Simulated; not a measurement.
**Computed against measured: atomisation enthalpy at 298 K**

6 molecules with nitrogen; the atomisation enthalpy at 298 K in kJ/mol, computed less measured. Shapes, held fixed at every level: PBE0-D4/def2-TZVP. Flexible molecules stand in one conformer, not always the lowest. Thermal terms are harmonic and unscaled (PBE0-D4/def2-TZVP); the spin-orbit lowering of the free atoms is taken from their spectra. Programs: an electronic-structure code. Measured values: Active Thermochemical Tables, CRC Handbook of Chemistry and Physics.

Levels: A = PBE-D4/def2-TZVPP; B = PBE0-D4/def2-TZVPP; C = MP2/def2-SVP; D = MP2/def2-TZVPP.

```json
{"molecule": "N2H (dinitrogen monohydride)", "from tabulated heats": "913", "A": "+94", "B": "+15", "C": "-114", "D": "-59"}
{"molecule": "C2H3N (acetonitrile)", "from tabulated heats": "2486", "A": "+85", "B": "+10", "C": "-78", "D": "-15"}
{"molecule": "C5H7N (1-methylpyrrole)", "from tabulated heats": "5480", "A": "+202", "B": "+84", "C": "-139", "D": "-23"}
{"molecule": "C5H7N (3-methylpyrrole)", "from tabulated heats": "5513", "A": "+194", "B": "+77", "C": "-149", "D": "-33"}
{"molecule": "C4H9N (pyrrolidine)", "from tabulated heats": "5306", "A": "+126", "B": "+46", "C": "-209", "D": "-75"}
{"molecule": "C6H9N (SMILES N#CC1CCCC1)", "from tabulated heats": "6692", "A": "+179", "B": "+56", "C": "-184", "D": "-51"}
```

(1) Which level does best on this set, which worst, and which err to one side?

Results:

(1) 
```csv
level,kind,mean error,mean absolute error,worst case
PBE-D4/def2-TZVPP,GGA,+146.7,146.7,C5H7N (1-methylpyrrole)
PBE0-D4/def2-TZVPP,global hybrid,+48.0,48.0,C5H7N (1-methylpyrrole)
MP2/def2-SVP,perturbation theory,-145.5,145.5,C4H9N
MP2/def2-TZVPP,perturbation theory,-42.7,42.7,C4H9N
```

On this set MP2/def2-TZVPP has the smallest mean absolute error and PBE-D4/def2-TZVPP the largest. Without C5H7N (1-methylpyrrole) the largest would be that of MP2/def2-SVP. PBE-D4/def2-TZVPP is too high in 6 of 6; PBE0-D4/def2-TZVPP is too high in 6 of 6; MP2/def2-SVP is too low in 6 of 6; MP2/def2-TZVPP is too low in 6 of 6. Heats of the atoms come from ATcT where it has them. The levels differ in basis as well as in method. The largest two are near a tie. Correlated wave functions converge slowly with the basis. Spin contamination: N2H (⟨S²⟩ up to 0.85). Open shells run unrestricted. The set is small.

Run times: 30 timed runs behind this (inputs of 3 to 16 atoms) took 0.4 s to 6.2 min of wall time each (median 8 s), on 2 to 4 threads of various AMD EPYC, Arm Neoverse and Intel Xeon processors, plus one NVIDIA H100 GPU for 5 of the runs. Of these: PBE-D4/def2-TZVPP single point (6 runs), 0.45 to 16 s each on 2 to 4 threads, plus one NVIDIA H100 GPU for one of the runs; PBE0-D4/def2-TZVPP single point (6 runs), 0.55 to 15 s each on 2 to 4 threads, plus one NVIDIA H100 GPU for one of the runs; PBE0-D4/def2-TZVP vibrational analysis (6 runs), 7 s to 6.2 min each on 2 to 4 threads, plus one NVIDIA H100 GPU for one of the runs. This isn't a like-for-like benchmark. The hosts and some GPUs were shared, so the times are rough. The program was a development build.
